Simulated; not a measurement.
System: hydrogen fluoride with 4 H2O, sum formula H9O4F (charge 0, singlet). SMILES: F.O.O.O.O
Geometry from a B3LYP-D3(BJ)/def2-TZVP optimisation:
```
O
H 1 0.9619
H 1 0.9916 2 106.01
O 3 1.6929 1 174.09 2 -89.11
H 4 0.9620 3 117.14 1 -136.55
H 4 0.9877 5 106.26 3 -124.24
O 6 1.7185 4 174.97 5 104.96
H 7 0.9618 6 118.87 4 136.43
H 7 0.9794 8 106.13 6 126.38
F 9 1.7280 7 172.13 8 -103.51
H 10 0.9867 9 111.47 7 -40.36
O 11 1.4731 9 130.82 7 -10.27
H 12 0.9613 11 118.12 9 163.57
H 12 0.9963 13 108.08 11 130.31
```
Charge 0, spin multiplicity 1.

Property: vertical ionisation energy (to the doublet state of charge +1; each state is the SCF solution reached for its spin), in eV. Cores are frozen in the correlated levels unless marked. Open shells are spin-unrestricted. No spin-orbit coupling. Non-relativistic. CBS marks a two-point X^-3 extrapolation of the correlation energy; Hartree-Fock from the larger set. The bracket is a focal-point correction in the basis named.

```json
[
 {"level": "HF/aug-cc-pVTZ", "program": "unnamed code", "vertical ionisation energy (eV)": "10.69", "minus last row": "-1.74"},
 {"level": "HF/aug-cc-pVQZ", "program": "unnamed code", "vertical ionisation energy (eV)": "10.68", "minus last row": "-1.75"},
 {"level": "PBE/def2-TZVPD", "program": "unnamed code", "vertical ionisation energy (eV)": "10.27", "minus last row": "-2.16"},
 {"level": "B3LYP/def2-TZVPD", "program": "unnamed code", "vertical ionisation energy (eV)": "11.13", "minus last row": "-1.30"},
 {"level": "BHLYP/def2-TZVPD", "program": "unnamed code", "vertical ionisation energy (eV)": "11.98", "minus last row": "-0.45"},
 {"level": "wB97X-V/def2-TZVPD", "program": "unnamed code", "vertical ionisation energy (eV)": "11.95", "minus last row": "-0.48"},
 {"level": "MP2/aug-cc-pVDZ", "program": "unnamed code", "vertical ionisation energy (eV)": "12.41", "minus last row": "-0.02"},
 {"level": "RI-MP2/aug-cc-pVTZ", "program": "unnamed code", "vertical ionisation energy (eV)": "12.56", "minus last row": "0.13"},
 {"level": "RI-MP2/CBS(aug-cc-pVTZ,aug-cc-pVQZ)", "program": "unnamed code", "vertical ionisation energy (eV)": "12.68", "minus last row": "0.25"},
 {"level": "SCS-MP2/aug-cc-pVDZ", "program": "unnamed code", "vertical ionisation energy (eV)": "12.28", "minus last row": "-0.15"},
 {"level": "SCS-MP2/aug-cc-pVTZ", "program": "unnamed code", "vertical ionisation energy (eV)": "12.44", "minus last row": "0.01"},
 {"level": "CCSD(T)/aug-cc-pVDZ", "program": "unnamed code", "vertical ionisation energy (eV)": "12.16", "minus last row": "-0.27"},
 {"level": "CCSD(T)/aug-cc-pVTZ", "program": "unnamed code", "vertical ionisation energy (eV)": "12.31", "minus last row": "-0.12"},
 {"level": "RI-MP2/CBS(aug-cc-pVTZ,aug-cc-pVQZ)+[CCSD(T)-MP2]/aug-cc-pVDZ", "program": "unnamed code", "vertical ionisation energy (eV)": "12.44", "minus last row": "0.01"},
 {"level": "RI-MP2/CBS(aug-cc-pVTZ,aug-cc-pVQZ)+[CCSD(T)-MP2]/aug-cc-pVTZ", "program": "unnamed code", "vertical ionisation energy (eV)": "12.43", "minus last row": "0.00"}
]
```
